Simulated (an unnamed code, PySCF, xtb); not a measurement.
The same groups moved round the core (norbornane formyl+boryl). All species are isolated molecules in the gas phase. One relaxed conformer stands for each flexible species; it need not be the lowest. Strings in code marks are SMILES.

Quantity: electronic energy of isomers of C8H13BO relative to `B[C@]12CC[C@](C=O)(CC1)C2`, in eV.

Level 1: B3LYP-D3(BJ)/def2-TZVP // PBE0-D4/def2-SVP (PySCF)
Level 2: frozen-core MP2/cc-pVDZ // PBE0-D4/def2-SVP (unnamed code)
Level 3: B3LYP/6-31G* // PBE0-D4/def2-SVP (PySCF)
Level 4: GFN2-xTB (xtb)

```csv
species,level 1,level 2,level 3,level 4
`B[C@@H]1C[C@H]2CC[C@@H]1[C@H]2C=O`,?,0.233,?,-0.055
`B[C@@]12CC[C@@H](C1)[C@@H](C=O)C2`,0.034,0.034,0.036,-0.006
`B[C@@H]1[C@H]2CC[C@]1(C=O)CC2`,0.056,0.071,0.094,-0.015
`B[C@@H]1C[C@@]2(C=O)CC[C@@H]1C2`,0.050,0.071,0.065,?
`B[C@@]1(C=O)C[C@@H]2CC[C@H]1C2`,?,0.030,0.080,?
```

**Question.** Some entries are withheld; supply them.

**Answer.** 
- `B[C@@H]1C[C@H]2CC[C@@H]1[C@H]2C=O`, level 1: 0.153
- `B[C@@H]1C[C@H]2CC[C@@H]1[C@H]2C=O`, level 3: 0.220
- `B[C@@H]1C[C@@]2(C=O)CC[C@@H]1C2`, level 4: 0.021
- `B[C@@]1(C=O)C[C@@H]2CC[C@H]1C2`, level 1: 0.040
- `B[C@@]1(C=O)C[C@@H]2CC[C@H]1C2`, level 4: -0.056
